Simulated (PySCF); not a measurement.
Substituent chemical shifts

Parent skeleton `[CH3:1][AsH2:2]`; one hydrogen on atom 1 is replaced by X. Hydrogens on one atom are averaged.

- shielding tensors at PBE0/pcSseg-1 (GIAO)
- PBE0-D3(BJ)/def2-SVP structure
- run in PySCF 2.14
- in vacuum, equivalent nuclei averaged, no relativistic terms, single conformer

Shifts are taken against calculated references (same method and geometry level): ¹³C (184.41 ppm), ¹H (31.27 ppm) against TMS; ⁷⁵As (1910.42 ppm) vs AsH3.

Parent (X = H): C1 -2.1, As2 199.1, H(C1) 0.90, H(As2) 3.05 ppm. Effects are Δδ = δ(X) − δ(H), positive for deshielding.

Task: Give Δδ (ppm) for X = COO-, BH2, CN, vinyl, ethynyl, CHO.

Result: 
| X | SMILES | C1 | As2 | H(C1) | H(As2) |
| --- | --- | --- | --- | --- | --- |
| COO- | O=C([O-])C[AsH2] | +33.5 | -50.0 | +1.36 | -0.56 |
| BH2 | BC[AsH2] | +21.6 | -295.5 | +0.81 | -1.16 |
| CN | N#CC[AsH2] | +3.9 | +94.5 | +0.86 | +0.66 |
| vinyl | C=CC[AsH2] | +26.8 | +51.9 | +1.51 | +0.11 |
| ethynyl | C#CC[AsH2] | +8.9 | +134.6 | +1.05 | +0.48 |
| CHO | O=CC[AsH2] | +36.6 | -56.3 | +1.38 | +0.21 |

Task: Which position responds most, and to which substituents?

Result: As2: from -295.5 ppm with BH2 to +134.6 ppm with ethynyl.

Time and hardware: 7 timed runs behind this (PBE0/pcSseg-1 NMR shielding; inputs of 7 to 11 atoms) took 3.5 to 12 s of wall time each (median 7.9 s), on one thread of AMD EPYC 9B45 (where recorded). Some hosts were shared, so the times are rough.
